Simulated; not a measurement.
Gd II, configuration [Xe] 4f7 5d1 6s1 (the NIST ground configuration).

All-electron calculation, Dirac Kohn-Sham, XLYP, spin-unpolarised, spherical densities, finite nucleus; open shells are shared between the two j in proportion to 2j + 1; Fermi nuclear charge, rms radius 5.1569 fm. Program: a radial shooting solver on a logarithmic mesh with Libxc functionals.

Energy parts (hartree):
total: -11280.5793
kinetic: 12299.9212
electron-nucleus: -27693.4435
Hartree: 4364.1784
exchange-correlation: -251.2355

Orbitals (lengths in bohr, moments of r in powers of bohr; r(90%) holds 90 % of the orbital's charge):
1s1/2: occ. 2; eigenvalue (hartree) -1839.606; r(90%) 0.0396; small-component weight 5.68e-02
2s1/2: occ. 2; eigenvalue (hartree) -303.7914; r(90%) 0.144; small-component weight 1.26e-02
2p1/2: occ. 2; eigenvalue (hartree) -288.5106; r(90%) 0.128; small-component weight 1.26e-02
2p3/2: occ. 4; eigenvalue (hartree) -262.9265; r(90%) 0.137; small-component weight 1.17e-02
3s1/2: occ. 2; eigenvalue (hartree) -67.51669; r(90%) 0.358; small-component weight 3.98e-03
3p1/2: occ. 2; eigenvalue (hartree) -60.88809; r(90%) 0.351; small-component weight 3.92e-03
3p3/2: occ. 4; eigenvalue (hartree) -55.64079; r(90%) 0.369; small-component weight 3.66e-03
3d3/2: occ. 4; eigenvalue (hartree) -44.18203; r(90%) 0.341; small-component weight 3.54e-03
3d5/2: occ. 6; eigenvalue (hartree) -43.03871; r(90%) 0.347; small-component weight 3.47e-03
4s1/2: occ. 2; eigenvalue (hartree) -13.77501; r(90%) 0.794; small-component weight 1.27e-03
4p1/2: occ. 2; eigenvalue (hartree) -11.19390; r(90%) 0.822; small-component weight 1.19e-03
4p3/2: occ. 4; eigenvalue (hartree) -10.02475; r(90%) 0.864; small-component weight 1.10e-03
4d3/2: occ. 4; eigenvalue (hartree) -5.77025; r(90%) 0.947; small-component weight 9.33e-04
4d5/2: occ. 6; eigenvalue (hartree) -5.55888; r(90%) 0.962; small-component weight 9.08e-04
5s1/2: occ. 2; eigenvalue (hartree) -2.05130; r(90%) 1.92; small-component weight 2.71e-04
5p1/2: occ. 2; eigenvalue (hartree) -1.34062; r(90%) 2.19; small-component weight 2.15e-04
5p3/2: occ. 4; eigenvalue (hartree) -1.18011; r(90%) 2.34; small-component weight 1.91e-04
4f5/2: occ. 3; eigenvalue (hartree) -0.56081; r(90%) 1.47; small-component weight 5.37e-04
4f7/2: occ. 4; eigenvalue (hartree) -0.53301; r(90%) 1.50; small-component weight 5.27e-04
6s1/2: occ. 1; eigenvalue (hartree) -0.34187; r(90%) 5.32; small-component weight 3.73e-05
5d3/2: occ. 0.4; eigenvalue (hartree) -0.31305; r(90%) 4.02; small-component weight 7.56e-05
5d5/2: occ. 0.6; eigenvalue (hartree) -0.30176; r(90%) 4.13; small-component weight 7.17e-05

The highest occupied level is 5d5/2 at -8.211 eV. For comparison, the ionisation energy in NIST's Atomic Spectra Database is 12.08 eV (semi-empirical). In exact Kohn-Sham theory the highest level is minus the ionisation energy, but local and semilocal functionals leave it too shallow, through self-interaction and a potential that decays too fast; potentials with the right tail come closer.

Beside tabulated values, note that spin-unpolarised runs miss the spin-polarisation part of the exchange energy of open shells.

The run behind this took 0.2 s of wall time on one thread (processor not recorded).
